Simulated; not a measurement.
Computed with an electronic-structure code on PBE0-D4/def2-TZVP structures; ΔE is electronic, products minus reactants. CCSD(T)/CBS is the MP2 limit (def2-TZVPP, def2-QZVPP) plus CCSD(T) − MP2 in def2-TZVPP, frozen cores. DFT in def2-TZVPP. def2 core potentials past Kr. For Ga, Sn outer-core shells are correlated without core-valence functions, which leaves a few kJ/mol of doubt a bond. Scalar relativity is left out up to krypton. One conformer a species, not always the lowest. Close contacts that the SMILES don't draw, and that count in the energies: Ga···O 2.32 Å in `C[CH](O)[GaH2]`.

`C[CH](O)[SnH3]` + `C[SiH2][GaH2]` → `C[SiH2][SnH3]` + `C[CH](O)[GaH2]`  (redistribution)

| level | ΔE (kcal/mol) |
| --- | --- |
| B2PLYP | -5.1 |
| r2SCAN | -6.5 |

(1) What does CCSD(T)/CBS give? (Best estimate.)

Largest T1 diagnostic among the species: 0.013.

Answers

(1) Computed: -5.6 kcal/mol. The listed levels differ from it by 0.5, -0.9 kcal/mol.

From PBE to PBE0 (25 % exact exchange), in def2-TZVPP and without D4, ΔE moves by +0.8 kcal/mol. In def2-TZVPP, CCSD(T) changes the Hartree–Fock value by −2.7 kcal/mol (the triples alone add −0.5 kcal/mol) and MP2 changes it by −3.6 kcal/mol.

CCSD(T)/CBS has its own doubt, a few kJ/mol and more with outer-core shells, so smaller differences from it don't rank the levels.

Wall times of runs on species here (10 to 12 atoms): PBE0-D4/def2-TZVPP single point (4 runs), 2.4 to 4.5 s each on 2 to 4 threads; CCSD(T)/def2-TZVPP single point (4 runs), 9 s to 3.2 min each on 2 to 4 threads, plus one NVIDIA H100 GPU for one of the runs. They ran on various AMD EPYC and Arm Neoverse processors. The hosts and some GPUs were shared with other jobs. The program was a development build.
